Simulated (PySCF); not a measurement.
C3H7O, SMILES CC(C)=[OH+], charge +1.

The structure is a stationary point at B3LYP-D3(BJ)/def2-SVP. The isomer is the one that the SMILES or the coordinates give; other isomers of the formula were not compared.

Two levels are set side by side: TDDFT-PBE/def2-SVPD (PySCF) and TDDFT-PBE0/def2-SVPD (PySCF). Vertical, same geometry. The lowest singlet is HOMO→LUMO 88 % with PBE and HOMO→LUMO 88 % with the other functional; states are paired by order. Differences are taken from unrounded values.

| quantity | TDDFT-PBE |
|---|---|
| lowest singlet excitation (eV) | 6.07 |
| lowest triplet excitation (TDA) (eV) | 5.54 |
| first bright state (f over 0.05) (eV) | 7.08 |
| its oscillator strength | 0.17 |

Problem. These are the TDDFT-PBE values. What does TDDFT-PBE0 give? (The exact figures need the calculation; the answer reports its results.)

Solution. 
| quantity | TDDFT-PBE0 | TDDFT-PBE minus TDDFT-PBE0 |
|---|---|---|
| lowest singlet excitation (eV) | 6.47 | -0.40 |
| lowest triplet excitation (TDA) (eV) | 5.83 | -0.29 |
| first bright state (f over 0.05) (eV) | 7.81 | -0.73 |
| its oscillator strength | 0.19 | -0.02 |

Functionals without exact exchange tend to place singlet excitations lower, as here. Differences between two approximate levels are no errors against the true value.

Rough cost on one machine, each run with all the roots and properties that it gave: TDDFT-PBE0 against TDDFT-PBE about 3 times.
